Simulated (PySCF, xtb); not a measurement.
In(H)(F)2(SH2) (F2H3InS), SMILES S.[InH]([F])[F] (of its parts, which are bonded in the computed structure), neutral, multiplicity 1.

Harmonic wavenumbers (cm⁻¹) from GFN2-xTB run with xtb 6.7.1 at its own minimum, in rising order: 83, 96, 130, 131, 188, 314, 329, 337, 383, 472, 505, 1096, 1705, 2376, 2390.

Problem. What does PBE0-D3(BJ)/def2-SVP (PySCF 2.14.0) give at its own minimum? (Estimate from the structure and the level; the computed values follow.)

Solution. 75, 134, 155, 184, 295, 399, 428, 490, 502, 585, 594, 1205, 1898, 2633, 2648. Paired by order, the mean absolute difference is 114 cm⁻¹ and the zero-point energies are 15.1 and 17.5 kcal/mol.
